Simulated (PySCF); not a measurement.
PySCF job for C2H4F, SMILES C[CH]F (connectivity only; charge and spin as stated), charge +1, multiplicity 1, M06-2X/def2-TZVPD. Geometry optimised at PBE0-D3(BJ)/def2-TZVP. The multiplicity is an assumed one; other spin states were not compared. The isomer is the one that the SMILES or the coordinates give; other isomers of the formula were not compared.

```python
import numpy as np
from pyscf import gto, scf, dft, lo
from pyscf.data import radii
from pyscf.prop.polarizability import rks as pol

mol = gto.M(
    atom='''
    C     0.17985806    1.15978931    0.00000000
    C    -0.43080076   -0.12116716   -0.00000000
    F     0.24884842   -1.16932756   -0.00000000
    H    -0.24420374    1.71843662   -0.85701133
    H    -0.24420374    1.71843662    0.85701133
    H     1.26746910    1.14639190    0.00000000
    H    -1.51304122   -0.29105004   -0.00000000
    ''',
    basis='def2-TZVPD',
    charge=1,
    spin=0,
    symmetry=True,
    max_memory=1600,
    verbose=4,
)
mf = dft.RKS(mol, xc='m06-2x').density_fit(auxbasis='def2-universal-jkfit')
mf.grids.level = 4
mf.conv_tol = 1e-10
mf.max_cycle = 100
mf.kernel()
mf.analyze()

# [left out here: the lines that compute and print the populations, bond orders and multipoles]
```

It prints:

```
PySCF version 2.14.0

[INPUT] verbose = 4
[INPUT] num. atoms = 7
[INPUT] num. electrons = 24
[INPUT] charge = 1
[INPUT] spin (= nelec alpha-beta = 2S) = 0
[INPUT] symmetry True subgroup None
[INPUT] Mole.unit = angstrom
[INPUT] Symbol           X                Y                Z      unit          X                Y                Z       unit  Magmom
[INPUT]  1 C      0.179858060000   1.159789310000   0.000000000000 AA    0.339882474696   2.191684158098   0.000000000000 Bohr   0.0
[INPUT]  2 C     -0.430800760000  -0.121167160000   0.000000000000 AA   -0.814095450654  -0.228972747691   0.000000000000 Bohr   0.0
[INPUT]  3 F      0.248848420000  -1.169327560000   0.000000000000 AA    0.470255360331  -2.209708838306   0.000000000000 Bohr   0.0
[INPUT]  4 H     -0.244203740000   1.718436620000  -0.857011330000 AA   -0.461478187194   3.247374574223  -1.619516699349 Bohr   0.0
[INPUT]  5 H     -0.244203740000   1.718436620000   0.857011330000 AA   -0.461478187194   3.247374574223   1.619516699349 Bohr   0.0
[INPUT]  6 H      1.267469100000   1.146391900000   0.000000000000 AA    2.395169470349   2.166366722420   0.000000000000 Bohr   0.0
[INPUT]  7 H     -1.513041220000  -0.291050040000   0.000000000000 AA   -2.859233520978  -0.550004864144   0.000000000000 Bohr   0.0

nuclear repulsion = 75.050047283172
point group symmetry = Cs
symmetry origin: [-1.51178092e-09 -3.02356179e-09  0.00000000e+00]
symmetry axis x: [ 1.00000000e+00 -1.63708294e-09  1.40561175e-19]
symmetry axis y: [-1.63708294e-09 -1.00000000e+00  2.16438610e-18]
symmetry axis z: [6.97527197e-19 2.16438606e-18 1.00000000e+00]
num. orbitals of irrep A' = 100
num. orbitals of irrep A" = 50
number of shells = 60
number of NR pGTOs = 203
number of NR cGTOs = 150
basis = def2-TZVPD
ecp = {}


[settings echo left out]
init E= -178.826915137061
HOMO (A') = -0.402334647801478  LUMO (A") = -0.0994643610391379  gap/eV = 8.24152
cycle= 1 E= -178.024207704541  delta_E= 0.803  |g|= 0.571  |ddm|= 2.08
[...]
MO #72 (A" #23), energy= 0.930323877590358 occ= 0
MO #73 (A' #50), energy= 0.94971457710859 occ= 0
MO #74 (A" #24), energy= 0.999920899368245 occ= 0
MO #75 (A' #51), energy= 1.02511861926068 occ= 0
MO #76 (A' #52), energy= 1.04642200266825 occ= 0
MO #77 (A' #53), energy= 1.14236324726473 occ= 0
MO #78 (A' #54), energy= 1.20780579201229 occ= 0
MO #79 (A" #25), energy= 1.38099576893663 occ= 0
MO #80 (A" #26), energy= 1.43923103390626 occ= 0
MO #81 (A' #55), energy= 1.47522593090369 occ= 0
MO #82 (A" #27), energy= 1.52837874278396 occ= 0
MO #83 (A' #56), energy= 1.57322184116943 occ= 0
MO #84 (A' #57), energy= 1.59511824583007 occ= 0
MO #85 (A' #58), energy= 1.62162715940759 occ= 0
MO #86 (A" #28), energy= 1.68831804261346 occ= 0
MO #87 (A' #59), energy= 1.70371344858816 occ= 0
MO #88 (A' #60), energy= 1.73409943488041 occ= 0
MO #89 (A" #29), energy= 1.80048433428058 occ= 0
MO #90 (A' #61), energy= 1.93144996384942 occ= 0
MO #91 (A' #62), energy= 1.98212922931242 occ= 0
MO #92 (A" #30), energy= 2.00868298085381 occ= 0
MO #93 (A' #63), energy= 2.06478639855819 occ= 0
MO #94 (A" #31), energy= 2.10571867787355 occ= 0
MO #95 (A' #64), energy= 2.10988370620375 occ= 0
MO #96 (A" #32), energy= 2.14202577785342 occ= 0
MO #97 (A' #65), energy= 2.18306248390988 occ= 0
MO #98 (A" #33), energy= 2.20063259570185 occ= 0
MO #99 (A' #66), energy= 2.29983073466024 occ= 0
MO #100 (A' #67), energy= 2.33390492438263 occ= 0
MO #101 (A" #34), energy= 2.41802828238445 occ= 0
MO #102 (A' #68), energy= 2.43775368074511 occ= 0
MO #103 (A' #69), energy= 2.46315693688004 occ= 0
MO #104 (A' #70), energy= 2.50109554003799 occ= 0
MO #105 (A' #71), energy= 2.55199757737769 occ= 0
MO #106 (A" #35), energy= 2.61250550668633 occ= 0
MO #107 (A' #72), energy= 2.61546445529709 occ= 0
MO #108 (A' #73), energy= 2.78439432099302 occ= 0
MO #109 (A" #36), energy= 2.81111192371348 occ= 0
MO #110 (A' #74), energy= 2.87992463824706 occ= 0
MO #111 (A" #37), energy= 2.88152367464246 occ= 0
MO #112 (A' #75), energy= 2.90540147147255 occ= 0
MO #113 (A" #38), energy= 2.93548363647799 occ= 0
MO #114 (A" #39), energy= 2.98105163507751 occ= 0
MO #115 (A' #76), energy= 3.00139057660502 occ= 0
MO #116 (A' #77), energy= 3.05690960167139 occ= 0
MO #117 (A' #78), energy= 3.14970989365707 occ= 0
MO #118 (A" #40), energy= 3.15871820711107 occ= 0
MO #119 (A' #79), energy= 3.24912173269698 occ= 0
MO #120 (A" #41), energy= 3.28624283329253 occ= 0
MO #121 (A' #80), energy= 3.29157885635425 occ= 0
MO #122 (A' #81), energy= 3.43248635196796 occ= 0
MO #123 (A" #42), energy= 3.44392433447608 occ= 0
MO #124 (A' #82), energy= 3.68909999601289 occ= 0
MO #125 (A" #43), energy= 3.75784836047879 occ= 0
MO #126 (A" #44), energy= 3.76182300150809 occ= 0
MO #127 (A' #83), energy= 3.82148998954179 occ= 0
MO #128 (A' #84), energy= 3.89850375752414 occ= 0
MO #129 (A' #85), energy= 3.9559922378512 occ= 0
MO #130 (A' #86), energy= 4.21057543275403 occ= 0
MO #131 (A" #45), energy= 4.23254472498408 occ= 0
MO #132 (A' #87), energy= 4.30228821830725 occ= 0
MO #133 (A' #88), energy= 4.36040154212175 occ= 0
MO #134 (A' #89), energy= 4.52946804836118 occ= 0
MO #135 (A' #90), energy= 5.1486889984319 occ= 0
MO #136 (A" #46), energy= 6.59497922091004 occ= 0
MO #137 (A' #91), energy= 6.60096723795603 occ= 0
MO #138 (A" #47), energy= 6.76664583896879 occ= 0
MO #139 (A' #92), energy= 6.81203098134134 occ= 0
MO #140 (A" #48), energy= 7.10948584703036 occ= 0
MO #141 (A' #93), energy= 7.25212140014586 occ= 0
MO #142 (A' #94), energy= 7.29643331416103 occ= 0
MO #143 (A" #49), energy= 8.22637705981907 occ= 0
MO #144 (A' #95), energy= 8.26952885564883 occ= 0
MO #145 (A" #50), energy= 8.53941748348831 occ= 0
MO #146 (A' #96), energy= 8.6663265513294 occ= 0
MO #147 (A' #97), energy= 8.94927195069101 occ= 0
MO #148 (A' #98), energy= 22.2574567787162 occ= 0
MO #149 (A' #99), energy= 22.6238145079771 occ= 0
MO #150 (A' #100), energy= 57.2429694721434 occ= 0
 ** Mulliken pop on meta-lowdin orthogonal AOs  **
 ** Mulliken pop  **
pop of  0 C 1s            1.99995
pop of  0 C 2s            1.02168
pop of  0 C 3s            0.00290
pop of  0 C 4s            0.00180
pop of  0 C 5s            0.00036
pop of  0 C 6s            0.00021
pop of  0 C 2px           1.17090
pop of  0 C 2py           1.01768
pop of  0 C 2pz           1.12801
pop of  0 C 3px           0.00344
pop of  0 C 3py           0.00513
pop of  0 C 3pz           0.00220
pop of  0 C 4px           0.00086
pop of  0 C 4py           0.00081
pop of  0 C 4pz           0.00068
pop of  0 C 3dxy          0.00218
pop of  0 C 3dyz          0.00006
pop of  0 C 3dz^2         0.00129
pop of  0 C 3dxz          0.00258
pop of  0 C 3dx2-y2       0.00161
pop of  0 C 4dxy          0.00064
pop of  0 C 4dyz          0.00044
pop of  0 C 4dz^2         0.00021
pop of  0 C 4dxz          0.00008
pop of  0 C 4dx2-y2       0.00106
pop of  0 C 5dxy          0.00060
pop of  0 C 5dyz          0.00022
pop of  0 C 5dz^2         0.00029
pop of  0 C 5dxz          0.00017
pop of  0 C 5dx2-y2       0.00062
pop of  0 C 4f-3          0.00008
pop of  0 C 4f-2          0.00004
pop of  0 C 4f-1          0.00084
pop of  0 C 4f+0          0.00004
pop of  0 C 4f+1          0.00054
pop of  0 C 4f+2          0.00002
pop of  0 C 4f+3          0.00098
pop of  1 C 1s            1.99995
pop of  1 C 2s            1.02400
pop of  1 C 3s            0.00651
pop of  1 C 4s            0.00129
pop of  1 C 5s            0.00068
pop of  1 C 6s            0.00032
pop of  1 C 2px           1.06336
pop of  1 C 2py           0.85538
pop of  1 C 2pz           0.43532
pop of  1 C 3px           0.00791
pop of  1 C 3py           0.00877
pop of  1 C 3pz           0.00376
pop of  1 C 4px           0.00144
pop of  1 C 4py           0.00176
pop of  1 C 4pz           0.00041
pop of  1 C 3dxy          0.00324
pop of  1 C 3dyz          0.00334
pop of  1 C 3dz^2         0.00169
pop of  1 C 3dxz          0.00126
pop of  1 C 3dx2-y2       0.00418
pop of  1 C 4dxy          0.00075
pop of  1 C 4dyz          0.00065
pop of  1 C 4dz^2         0.00006
pop of  1 C 4dxz          0.00031
pop of  1 C 4dx2-y2       0.00153
pop of  1 C 5dxy          0.00053
pop of  1 C 5dyz          0.00101
pop of  1 C 5dz^2         0.00027
pop of  1 C 5dxz          0.00035
pop of  1 C 5dx2-y2       0.00090
pop of  1 C 4f-3          0.00047
pop of  1 C 4f-2          0.00013
pop of  1 C 4f-1          0.00036
pop of  1 C 4f+0          0.00036
pop of  1 C 4f+1          0.00057
pop of  1 C 4f+2          0.00012
pop of  1 C 4f+3          0.00111
pop of  2 F 1s            1.99999
pop of  2 F 2s            1.78720
pop of  2 F 3s            0.00339
pop of  2 F 4s            0.00036
pop of  2 F 5s            0.00038
pop of  2 F 6s            0.00044
pop of  2 F 2px           1.82949
pop of  2 F 2py           1.66714
pop of  2 F 2pz           1.73517
pop of  2 F 3px           0.00567
pop of  2 F 3py           0.00323
pop of  2 F 3pz           0.00242
pop of  2 F 4px           0.00059
pop of  2 F 4py           0.00035
pop of  2 F 4pz           0.00089
pop of  2 F 5px           0.00044
pop of  2 F 5py           0.00055
pop of  2 F 5pz           0.00007
pop of  2 F 3dxy          0.00551
pop of  2 F 3dyz          0.00240
pop of  2 F 3dz^2         0.00206
pop of  2 F 3dxz          0.00098
pop of  2 F 3dx2-y2       0.00307
pop of  2 F 4dxy          0.00118
pop of  2 F 4dyz          0.00026
pop of  2 F 4dz^2         0.00062
pop of  2 F 4dxz          0.00009
pop of  2 F 4dx2-y2       0.00070
pop of  2 F 5dxy          0.00016
pop of  2 F 5dyz          0.00005
pop of  2 F 5dz^2         0.00018
pop of  2 F 5dxz          0.00002
pop of  2 F 5dx2-y2       0.00016
pop of  2 F 4f-3          0.00011
pop of  2 F 4f-2          0.00008
pop of  2 F 4f-1          0.00010
pop of  2 F 4f+0          0.00004
pop of  2 F 4f+1          0.00004
pop of  2 F 4f+2          0.00002
pop of  2 F 4f+3          0.00028
pop of  3 H 1s            0.75624
pop of  3 H 2s            0.00510
pop of  3 H 3s            0.00311
pop of  3 H 2px           0.00037
pop of  3 H 2py           0.00129
pop of  3 H 2pz           0.00090
pop of  3 H 3px           0.00107
pop of  3 H 3py           0.00098
pop of  3 H 3pz           0.00050
pop of  4 H 1s            0.75624
pop of  4 H 2s            0.00510
pop of  4 H 3s            0.00311
pop of  4 H 2px           0.00037
pop of  4 H 2py           0.00129
pop of  4 H 2pz           0.00090
pop of  4 H 3px           0.00107
pop of  4 H 3py           0.00098
pop of  4 H 3pz           0.00050
pop of  5 H 1s            0.78872
pop of  5 H 2s            0.00572
pop of  5 H 3s            0.00354
pop of  5 H 2px           0.00152
pop of  5 H 2py           0.00080
pop of  5 H 2pz           0.00039
pop of  5 H 3px           0.00026
pop of  5 H 3py           0.00145
pop of  5 H 3pz           0.00090
pop of  6 H 1s            0.77579
pop of  6 H 2s            0.00903
pop of  6 H 3s            0.00485
pop of  6 H 2px           0.00218
pop of  6 H 2py           0.00144
pop of  6 H 2pz           0.00040
pop of  6 H 3px           0.00063
pop of  6 H 3py           0.00137
pop of  6 H 3pz           0.00077
 [note: PySCF takes these on meta-Lowdin orbitals]
 ** Mulliken atomic charges  **
charge of    0C =     -0.37121
charge of    1C =      0.56595
charge of    2F =     -0.05586
charge of    3H =      0.23044
charge of    4H =      0.23044
charge of    5H =      0.19670
charge of    6H =      0.20354

WARN: System has nonzero charge 1; the dipole moment is origin-dependent.
Location of origin: [0. 0. 0.]

Dipole moment(X, Y, Z, Debye): -1.72203,  2.18112, -0.00000
Mulliken charges [-0.9147  0.5382 -0.0479  0.3737  0.3737  0.3298  0.3474] spin [0. 0. 0. 0. 0. 0. 0.]
lowdin charges [0.0432 0.0509 0.2743 0.159  0.159  0.1294 0.1842] spin [0. 0. 0. 0. 0. 0. 0.]
meta_lowdin charges [-0.3712  0.5659 -0.0559  0.2304  0.2304  0.1967  0.2035] spin [0. 0. 0. 0. 0. 0. 0.]
IAO charges [-0.475   0.548  -0.079   0.264   0.264   0.2338  0.2441] spin [0. 0. 0. 0. 0. 0. 0.]
bond order C1-C2: Mayer 1.022, Wiberg (Lowdin) 1.508
bond order C1-F3: Mayer 0.056, Wiberg (Lowdin) 0.346
bond order C2-F3: Mayer 1.145, Wiberg (Lowdin) 2.384
bond order C1-H4: Mayer 0.851, Wiberg (Lowdin) 0.773
bond order C2-H4: Mayer 0.018, Wiberg (Lowdin) 0.217
bond order C1-H5: Mayer 0.851, Wiberg (Lowdin) 0.773
bond order C2-H5: Mayer 0.018, Wiberg (Lowdin) 0.217
bond order H4-H5: Mayer 0.021, Wiberg (Lowdin) 0.101
bond order C1-H6: Mayer 0.901, Wiberg (Lowdin) 0.829
bond order C2-H6: Mayer -0.018, Wiberg (Lowdin) 0.184
bond order C1-H7: Mayer 0.015, Wiberg (Lowdin) 0.149
bond order C2-H7: Mayer 0.845, Wiberg (Lowdin) 0.766
bond order F3-H7: Mayer -0.012, Wiberg (Lowdin) 0.179
dipole / D [-1.722   2.1811 -0.    ] traceless quadrupole (Buckingham) / D A [[ 0.2909  1.2588 -0.    ]
 [ 1.2588  2.778   0.    ]
 [-0.      0.     -3.0688]]
ESP charges [-0.4935  0.54    0.0217  0.2533  0.2533  0.2577  0.1674]
Isotropic polarizability 22.6305342972
Polarizability anisotropy 8.90771991039
```

The run converged.
